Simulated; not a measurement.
Results of a calculation; reference values are marked as such.
Pt III, 76 electrons, occupied as [Xe] 4f14 5d8.

Code: a radial shooting solver on a logarithmic mesh with Libxc functionals. Model: scalar-relativistic Kohn-Sham, B86b exchange with PBE correlation, spin-unpolarised, spherical densities, finite nucleus; Fermi nuclear charge, rms radius 5.427 fm.

Energy parts (eV):
part                       energy
total                  -500959.92
kinetic                 558428.26
electron-nucleus      -1243026.89
Hartree                 193294.36
exchange-correlation     -9655.64

Orbitals (lengths in bohr, moments of r in powers of bohr; r(max) is where P^2 peaks; r(90%) holds 90 % of the orbital's charge):
\begin{tabular}{lrrrr}
orbital & occ. & eigenvalue (eV) & r(max) & r(90%) \\ \hline
1s & 2 & -78424.15 & 0.01062 & 0.0313 \\
2s & 2 & -13795.28 & 0.06123 & 0.112 \\
2p & 6 & -11962.04 & 0.05058 & 0.106 \\
3s & 2 & -3256.621 & 0.1726 & 0.274 \\
3p & 6 & -2722.445 & 0.1717 & 0.281 \\
3d & 10 & -2142.162 & 0.1398 & 0.264 \\
4s & 2 & -716.3411 & 0.3899 & 0.595 \\
4p & 6 & -541.0903 & 0.4100 & 0.641 \\
4d & 10 & -327.9352 & 0.4181 & 0.699 \\
5s & 2 & -122.7236 & 0.8690 & 1.36 \\
4f & 14 & -91.1321 & 0.3851 & 0.833 \\
5p & 6 & -76.8696 & 0.9772 & 1.60 \\
5d & 8 & -25.9002 & 1.244 & 2.39 \\
\end{tabular}

The highest occupied level is 5d at -25.900 eV. Summed over all electrons, <r^2> = 42.44 bohr^2, which gives a Langevin (diamagnetic) susceptibility term of -33.6 x 10^-6 cm^3/mol. The electron density at the nucleus is 2.117e+06 e/bohr^3 (large components only).

Time and hardware: the calculation behind this took 0.13 s of wall time on one thread (processor not recorded).
